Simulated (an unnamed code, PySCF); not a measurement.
Input for the unnamed code:
Unnamed-code input:
```yaml
crystal:
  periodic: [false, false, false]
  atoms:
    - {symbol: C, position_ang: [-0.79934073, 2.70015023, -0.40966888]}
    - {symbol: C, position_ang: [-0.41640179, 1.40659339, -0.21340944]}
    - {symbol: C, position_ang: [-1.39458688, 0.38299316, 0.02756603]}
    - {symbol: C, position_ang: [-1.01167587, -0.92325683, 0.22600443]}
    - {symbol: C, position_ang: [-1.99528289, -2.01170796, 0.47846546]}
    - {symbol: C, position_ang: [0.36250764, -1.22454049, 0.18578823]}
    - {symbol: C, position_ang: [1.36247301, -0.26172591, -0.04621793]}
    - {symbol: C, position_ang: [2.79150871, -0.67792023, -0.07039299]}
    - {symbol: C, position_ang: [0.97256782, 1.04257523, -0.24385437]}
    - {symbol: H, position_ang: [-1.83930093, 2.99061929, -0.38994724]}
    - {symbol: H, position_ang: [-0.07674694, 3.48173590, -0.59204349]}
    - {symbol: H, position_ang: [-2.43787190, 0.66048195, 0.04973633]}
    - {symbol: H, position_ang: [-1.90960154, -2.78164773, -0.28684968]}
    - {symbol: H, position_ang: [-3.01330568, -1.63493882, 0.48191826]}
    - {symbol: H, position_ang: [-1.79426237, -2.48581031, 1.43798280]}
    - {symbol: H, position_ang: [0.66664538, -2.25190914, 0.34166140]}
    - {symbol: H, position_ang: [2.95255257, -1.42686105, -0.84434928]}
    - {symbol: H, position_ang: [3.44830619, 0.16551947, -0.25897682]}
    - {symbol: H, position_ang: [3.06789174, -1.13102363, 0.88048321]}
    - {symbol: H, position_ang: [1.70507933, 1.81487052, -0.42529872]}
basis:
  gaussian:
    orbitals: STO-3G
total_charge: 1
magnetization: {spin_polarized: false}
correlation: {method: ccsd_t, electrons: outside_noble_gas}
accuracy: high
```

Task: Write the same job for PySCF.

Result: One answer among several that fit: 
```python
from pyscf import gto, scf, cc

mol = gto.M(
    atom='''
C    -0.79934073    2.70015023   -0.40966888
C    -0.41640179    1.40659339   -0.21340944
C    -1.39458688    0.38299316    0.02756603
C    -1.01167587   -0.92325683    0.22600443
C    -1.99528289   -2.01170796    0.47846546
C     0.36250764   -1.22454049    0.18578823
C     1.36247301   -0.26172591   -0.04621793
C     2.79150871   -0.67792023   -0.07039299
C     0.97256782    1.04257523   -0.24385437
H    -1.83930093    2.99061929   -0.38994724
H    -0.07674694    3.48173590   -0.59204349
H    -2.43787190    0.66048195    0.04973633
H    -1.90960154   -2.78164773   -0.28684968
H    -3.01330568   -1.63493882    0.48191826
H    -1.79426237   -2.48581031    1.43798280
H     0.66664538   -2.25190914    0.34166140
H     2.95255257   -1.42686105   -0.84434928
H     3.44830619    0.16551947   -0.25897682
H     3.06789174   -1.13102363    0.88048321
H     1.70507933    1.81487052   -0.42529872
''',
    basis='sto-3g',
    charge=1,
    verbose=4,
)

mf = scf.RHF(mol)
mf.kernel()

mycc = cc.CCSD(mf, frozen=9)
mycc.kernel()
et = mycc.ccsd_t()
print('E(CCSD(T)) = %.10f' % (mycc.e_tot + et))
```

Both were run: the unnamed code gave -343.455106 Eh and PySCF -343.455106 Eh, 0.001 mEh apart.
